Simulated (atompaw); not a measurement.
Scattering properties, PAW (atompaw) potential for indium

In, PAW, made with atompaw 4.2.0.5 (PBE, non-relativistic). Core [Ar] 3d10, reference 4s2 4p6 4d10 5s2 5p1. Waves: 4s (bound): rc 1.45 bohr; 5s (bound): rc 1.30 bohr; 4p (bound): rc 1.30 bohr; 5p (bound): rc 1.85 bohr; 4d (bound): rc 1.85 bohr; 4d channel at 3.2 Ry: rc 1.85 bohr. Local part: ultrasoft scheme with l = 3 at 1 Ry, radius 1.80 bohr. Core correction: smooth core density matched at 1.40 bohr. Augmentation charge: besselshape compensation charge, radius 1.40 bohr; PAW radius 1.85 bohr; waves and projectors: modrrkj vanderbiltortho.

The phase is arctan(r·u′/u) with u = r·R(r), unwrapped; energies in Ry, scanned from -10 to 5 Ry. A pole is an energy at which the radial function vanishes at the test radius. The pseudo phase is shifted by a multiple of π to meet the all-electron one at the reference energy, and phase errors are pseudo minus all-electron; the curves can meet again beyond the range given. Levels narrower than the energy grid can be missing from the lists of poles.

Question: For each channel, where are the poles, and over which energies does the pseudopotential scatter like the atom?

Answer:

| channel | radius (bohr) | reference energy (Ry) | poles, all-electron | poles, pseudo | unbroken range about the reference energy with phases within 0.05 rad | phase error 1 Ry above the reference energy (rad) |
| --- | --- | --- | --- | --- | --- | --- |
| s | 1.86 | -0.56 | -8.00 | -8.00 | the whole range | -0.005 |
| p | 1.86 | -0.19 | -5.34 | -5.34 | the whole range | +0.001 |
| d | 1.86 | -1.45 | -0.73 | -0.81 | -1.6 to 1.7 | -0.024 |

Phases in the p channel:

```tsv
E (Ry)	all-electron	pseudo
-10.00	1.377	1.378
-9.76	1.374	1.374
-9.52	1.370	1.370
-9.28	1.366	1.366
-9.04	1.361	1.361
-8.80	1.356	1.356
-8.56	1.350	1.351
-8.32	1.344	1.344
-8.08	1.337	1.337
-7.84	1.328	1.329
-7.60	1.318	1.319
-7.36	1.306	1.306
-7.12	1.290	1.290
-6.88	1.268	1.268
-6.64	1.236	1.236
-6.40	1.180	1.180
-6.16	1.057	1.058
-5.92	0.576	0.577
-5.68	-1.096	-1.096
-5.44	-1.511	-1.511
-5.20	-1.626	-1.626
-4.96	-1.680	-1.680
-4.72	-1.713	-1.713
-4.48	-1.737	-1.737
-4.24	-1.756	-1.756
-4.00	-1.772	-1.772
-3.76	-1.787	-1.786
-3.52	-1.800	-1.800
-3.28	-1.813	-1.813
-3.04	-1.827	-1.826
-2.80	-1.840	-1.840
-2.56	-1.854	-1.854
-2.32	-1.869	-1.869
-2.08	-1.885	-1.885
-1.84	-1.903	-1.903
-1.60	-1.922	-1.922
-1.36	-1.944	-1.943
-1.12	-1.968	-1.968
-0.88	-1.995	-1.995
-0.64	-2.027	-2.027
-0.40	-2.064	-2.064
-0.16	-2.108	-2.108
0.08	-2.161	-2.161
0.32	-2.227	-2.227
0.56	-2.308	-2.307
0.80	-2.410	-2.409
1.04	-2.541	-2.539
1.28	-2.706	-2.704
1.52	-2.911	-2.906
1.76	-3.148	-3.141
2.00	-3.396	-3.387
2.24	-3.626	-3.616
2.48	-3.821	-3.811
2.72	-3.978	-3.968
2.96	-4.101	-4.091
3.20	-4.198	-4.188
3.44	-4.275	-4.266
3.68	-4.337	-4.328
3.92	-4.387	-4.379
4.16	-4.429	-4.421
4.40	-4.465	-4.457
4.64	-4.496	-4.487
4.88	-4.522	-4.514
```

The atompaw run behind this took 0.97 s of wall time on one thread (processor not recorded).
